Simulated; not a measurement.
Results of a calculation; reference values are marked as such.
All-electron atom: Ce V in [Kr] 4d10 5s1 5p6 4f1 (not the ground configuration). Code: a radial shooting solver on a logarithmic mesh with Libxc functionals. Model: Dirac Kohn-Sham, OLYP, spin-unpolarised, spherical densities, finite nucleus; open shells are shared between the two j in proportion to 2j + 1; Fermi nuclear charge, rms radius 4.8771 fm.

Unscreened Slater integrals over Kohn-Sham orbitals (eV). Large and small components are both included.

F0(4f7/2,4f7/2): 24.908
F2(4f7/2,4f7/2): 11.806
F4(4f7/2,4f7/2): 7.3968
F6(4f7/2,4f7/2): 5.3180
F0(4f7/2,4f5/2): 24.998
F2(4f7/2,4f5/2): 11.848
F4(4f7/2,4f5/2): 7.4235
G2(4f7/2,4f5/2): 11.831
G4(4f7/2,4f5/2): 7.4132
G6(4f7/2,4f5/2): 5.3300
F0(4f7/2,5p3/2): 17.114
F2(4f7/2,5p3/2): 6.4251
G2(4f7/2,5p3/2): 3.5273
G4(4f7/2,5p3/2): 2.7336
F0(4f7/2,5p1/2): 17.642
G4(4f7/2,5p1/2): 2.9940
F0(4f5/2,4f5/2): 25.089
F2(4f5/2,4f5/2): 11.892
F4(4f5/2,4f5/2): 7.4510
F0(4f5/2,5p3/2): 17.140
F2(4f5/2,5p3/2): 6.4003
G2(4f5/2,5p3/2): 3.4852
G4(4f5/2,5p3/2): 2.7058
F0(4f5/2,5p1/2): 17.671
G2(4f5/2,5p1/2): 3.8631
F0(5p3/2,5p3/2): 14.568
F2(5p3/2,5p3/2): 7.9399
F0(5p3/2,5p1/2): 14.844
G2(5p3/2,5p1/2): 8.0388
F0(5p1/2,5p1/2): 15.143

The run behind this took 0.14 s on one thread of Intel Xeon Platinum 8488C. The host was shared with other jobs.
